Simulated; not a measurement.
The numbers below are computed, except where a source is named.
The antimony ion Sb3+, 48 electrons, occupied as [Kr] 4d9 5s2 5p1 (not the ground configuration). Code: a radial shooting solver on a logarithmic mesh with Libxc functionals. Model: scalar-relativistic Kohn-Sham, r2SCAN, spin-polarised, spherical densities, finite nucleus; open shells are filled with parallel spins first (spin-orbit coupling, left out, can overturn this in heavy ions); meta-GGA in the generalised Kohn-Sham scheme; Fermi nuclear charge, rms radius 4.6802 fm.

Normalised radial functions P(r) = r R(r), r in bohr:

```
   r/bohr * 4d down, o 5p up (the largest magnitude, 1.04, reaches the edge; | marks zero, & curves that meet)
 0.002364                             &
  0.00367                             &
 0.005653                             &
 0.008778                             &
  0.01363                             *o
  0.02116                             * o
  0.03286                             |* o
  0.05102                             |  *o
  0.07922                             |   o *
    0.122                             o          *
   0.1895                        o    |              *
   0.2942                        o    |        *
   0.4568                   *         |    o
   0.7093  *                          |         o
    1.101    *                     o  |
     1.71          o       *          |
    2.634            o              * |
     4.09                        o    *
     6.35                             &
     9.86                             &
```

4d down: eigenvalue -69.789 eV, 1 radial node at r = 0.376 bohr, <r> = 0.996 bohr, 90 % of the charge inside 1.52 bohr. 5p up: eigenvalue -31.784 eV, 3 radial nodes at r = 0.125, 0.381, 1.02 bohr, <r> = 2.26 bohr, 90 % of the charge inside 3.24 bohr.

Time and hardware: the run behind this took 0.17 s on one thread (processor not recorded).
